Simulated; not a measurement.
Neutral lawrencium, 103 electrons, occupied as [Rn] 5f14 7s2 7p1. All-electron calculation, Dirac Kohn-Sham, PBEsol, spin-unpolarised, spherical densities, point nucleus; open shells fill j = l - 1/2 first. Program: a radial shooting solver on a logarithmic mesh with Libxc functionals.

Normalised radial functions P(r) = r R(r) (large component), r in bohr:

r,6p1/2,6d3/2
0.002129,0.0425,0.0002
0.002518,0.0492,0.0002
0.002955,0.0566,0.0003
0.003496,0.0657,0.0005
0.004102,0.0757,0.0007
0.004853,0.0879,0.0010
0.005695,0.1011,0.0015
0.006736,0.1167,0.0022
0.007905,0.1330,0.0032
0.009352,0.1511,0.0047
0.01097,0.1685,0.0067
0.01298,0.1855,0.0097
0.01523,0.1985,0.0137
0.01788,0.2056,0.0192
0.02115,0.2032,0.0271
0.02482,0.1875,0.0370
0.02936,0.1528,0.0501
0.03445,0.0997,0.0653
0.04075,0.0230,0.0834
0.04782,-0.0652,0.1013
0.05657,-0.1618,0.1177
0.06639,-0.2393,0.1271
0.07853,-0.2805,0.1247
0.09216,-0.2588,0.1056
0.109,-0.1588,0.0642
0.1279,0.0008,0.0056
0.1513,0.1955,-0.0674
0.1776,0.3433,-0.1320
0.2101,0.3854,-0.1722
0.2465,0.2750,-0.1648
0.2916,0.0169,-0.0994
0.3422,-0.2815,0.0081
0.4049,-0.5153,0.1370
0.4751,-0.5478,0.2336
0.5575,-0.3504,0.2667
0.6595,0.0478,0.2123
0.774,0.4818,0.0832
0.9156,0.8488,-0.1015
1.074,1.0261,-0.2858
1.271,1.0163,-0.4529
1.492,0.8653,-0.5655
1.764,0.6352,-0.6265
2.07,0.4158,-0.6330
2.449,0.2321,-0.5968
2.874,0.1159,-0.5346
3.4,0.0475,-0.4515
3.99,0.0171,-0.3636
4.72,0.0047,-0.2707
5.539,0.0011,-0.1895
6.552,0.0002,-0.1195
7.689,0.0000,-0.0706
9.096,0.0000,-0.0366
10.67,0.0000,-0.0174
12.63,0.0000,-0.0068
14.82,0.0000,-0.0024

6p1/2: eigenvalue -46.228 eV, 4 radial nodes at r = 0.0426, 0.128, 0.294, 0.648 bohr, <r> = 1.30 bohr, 90 % of the charge inside 1.88 bohr. 6d3/2 (empty): eigenvalue -2.936 eV, 3 radial nodes at r = 0.130, 0.339, 0.838 bohr, <r> = 2.77 bohr, 90 % of the charge inside 4.50 bohr.

Run time: the run behind this took 0.36 s of wall time on one thread (processor not recorded).
